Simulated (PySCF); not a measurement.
Spectrum to structure. Level of theory: PySCF, TDDFT CAM-B3LYP/def2-SVPD, vertical, gas phase, core orbitals frozen in the response. Geometries: GFN2-xTB, one conformer each.

| state | ν̃ (cm⁻¹) | f | main configurations (H = HOMO, L = LUMO) |
| --- | --- | --- | --- |
| S1 | 37490 | 1.048 | H→L (98%) |
| S2 | 44970 | 0.0023 | H→L+1 (78%), H→L+2 (11%) |
| S3 | 47930 | 0.0019 | H→L+3 (93%) |
| S4 | 48960 | 0.0066 | H→L+2 (65%), H→L+4 (12%), H→L+1 (12%) |
| S5 | 52050 | 0.049 | H-1→L (72%), H→L+5 (14%), H→L+7 (9%) |
| S6 | 52190 | 0.0003 | H→L+4 (75%), H→L+2 (10%) |
| S7 | 53570 | 0.0057 | H→L+7 (40%), H→L+5 (37%), H→L+10 (17%) |
| S8 | 54780 | 0.0014 | H→L+6 (82%) |

Triplets computed (Tamm–Dancoff): 2.46, 4.21, 5.26 eV.

Question: Which candidate is it? All have the formula C6H10OSi.
A. `[SiH3]O/C=C\C=C\C=C`
B. `o1c([SiH3])cc(c1)CC`
C. `C=CC(=C)C(=C)O[SiH3]`
D. `C#CC[C@H]1CCO[SiH2]1`
E. `C=C(C#C[SiH2]C)CO`

Answer: A. Its S1, at 4.65 eV, is the lowest among the candidates; the nearest of the others has S1 at 5.26 eV. S1 is HOMO→LUMO (98%). Löwdin shares by element: HOMO carbon 60% or more (atoms not listed hold the other 40%); LUMO carbon 64% or more (atoms not listed hold the other 36%). At the same level the other candidates give, for their lowest levels:
- `C=C(C#C[SiH2]C)CO`: 5.34 eV (f 0.023); 5.48 eV (f 0.266); 5.75 eV (f 0.001); 6.37 eV (f 0.001); 6.82 eV (f 0.007); T1 3.44 eV; HOMO -8.50, LUMO -0.16 eV
- `C#CC[C@H]1CCO[SiH2]1`: 6.65 eV (f 0.000); 6.89 eV (f 0.004); 6.90 eV (f 0.003); 7.05 eV (f 0.002); 7.35 eV (f 0.034); T1 5.52 eV; HOMO -9.11, LUMO 1.01 eV
- `CCc1coc([SiH3])c1`: 5.79 eV (f 0.279); 6.29 eV (f 0.003); 6.66 eV (f 0.002); 6.84 eV (f 0.050); 7.04 eV (f 0.003); T1 3.79 eV; HOMO -7.77, LUMO 0.88 eV
- `C=CC(=C)C(=C)O[SiH3]`: 5.26 eV (f 0.252); 5.79 eV (f 0.054); 5.97 eV (f 0.176); 6.18 eV (f 0.014); 6.74 eV (f 0.003); T1 3.09 eV; HOMO -7.71, LUMO 0.07 eV

The values belong to the conformer `[CH2:1]=[CH:2]/[CH:3]=[CH:4]/[CH:5]=[CH:6]\[O:7][SiH3:8]`: C1–C2–C3–C4 179°, C3–C4–C5–C6 178°, C5–C6–O7–Si8 0°.

Timing: 5 timed runs behind this (TDDFT CAM-B3LYP/def2-SVPD; inputs of 18 atoms) took 70 s to 2.8 min of wall time each (median 79 s), on one thread of Arm Neoverse V2 or Intel Xeon at 2.5 GHz (where recorded). Some hosts were shared, so the times are rough.
